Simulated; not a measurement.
`[CH3][Zn][SiH2]N` + `FB[O][GeH3]` → `[CH3][Zn][BH]F` + `N[SiH2][O][GeH3]`  (redistribution)

Calculated with an electronic-structure code (gas phase, PBE0-D4/def2-TZVP geometries, no zero-point term in ΔE). CCSD(T)/CBS adds triple-zeta CCSD(T) − MP2 to the extrapolated MP2 energy (def2 sets, frozen cores). Functionals use def2-TZVPP. For Ge outer-core shells are correlated without core-valence functions, which leaves a few kJ/mol of doubt a bond. Scalar relativity is left out up to krypton. Each species was taken in one conformer, which may not be the lowest.

| species | PBE0 energy (Eh) |
| --- | --- |
| `[CH3][Zn][SiH2]N` | -2165.53771 |
| `FB[O][GeH3]` | -2279.05225 |
| `[CH3][Zn][BH]F` | -1944.25314 |
| `N[SiH2][O][GeH3]` | -2500.30360 |

(1) Work out ΔE.

Largest T1 diagnostic among the species: 0.014.

Answers

(1) ΔE = (-1944.25314) + (-2500.30360) − (-2165.53771) − (-2279.05225) = 0.03322 Eh = +87.2 kJ/mol. CCSD(T)/CBS gives +74.7 kJ/mol.

Wall-clock times of runs on species here: CCSD(T)/def2-TZVPP single point (2 runs), 1.7 to 3 min each. They ran on 2 to 4 threads of Arm Neoverse V2. Shared hosts; development build.
